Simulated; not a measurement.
Reading a saddle point

A first-order saddle point of CH$_{6}$AlNO, singlet, PBE0-D4/def2-TZVP, with one imaginary mode of 1438i cm⁻¹:

```xyz
10
angstrom
Al -0.7139 0.6701 0.4673
N 1.1066 0.9143 -0.0601
O -1.4588 -0.2138 -0.7994
C -0.5346 -1.2077 -0.2417
H 0.7442 -0.3060 -0.0368
H -1.2912 1.4164 1.7242
H 1.3494 1.2994 -0.9637
H 1.8402 1.1116 0.6068
H -1.0572 -1.9694 0.3464
H 0.0154 -1.7150 -1.0429
```

Basis: def2-TZVPP and def2-QZVPP; cores frozen in the correlated methods. Extrapolation: Hartree–Fock as exp(−7.88 √X), correlation as X^−2.97.

Which contacts change along the imaginary mode, and what lies on either side? (Judge from chemistry; the calculation decides.)

By the calculation: The step is CH₆AlNO ([CH3][O][AlH][NH2]) → CH₃AlO ([CH2]1[O][AlH]1) + NH₃ (still joined by a long Al–N bond), with the molecules in contact on both sides. Shortening one way: Al1–C4, N2–H5; lengthening the same way: Al1–N2, C4–H5.
```
  pair  one side (Å)  saddle (Å)  other side (Å)
Al1–C4          2.86        2.02            1.89
 N2–H5          3.26        1.27            1.02
Al1–N2          1.77        1.91            2.03
 C4–H5          1.10        1.58            2.96
```

Which side is lower, and how far does the saddle lie above each? (Judge from chemistry; the value comes from the calculation.)

By the calculation: The side with Al1–N2, C4–H5 short is lower by 180.5 kJ/mol; the saddle lies 274.3 kJ/mol above it and 93.8 kJ/mol above the other (CCSD(T) at an estimated basis limit (MP2 extrapolated from triple and quadruple zeta, plus CCSD(T) − MP2 in triple zeta); electronic energies).

No T1 diagnostic of these runs exceeds 0.015.

Labels in which every atom is bracketed show which atoms are joined, not bond orders.

For scale, one of the runs: CCSD(T)/def2-TZVPP, 219 basis functions, launched by `dft run in.yaml --threads 4 --pin off --events-out ev --progress --plain --max-ram 9574MiB`. The run took 49 s on 4 CPU threads of an Arm Neoverse V1 (shared host), with 3.4 GiB of host memory at its peak.
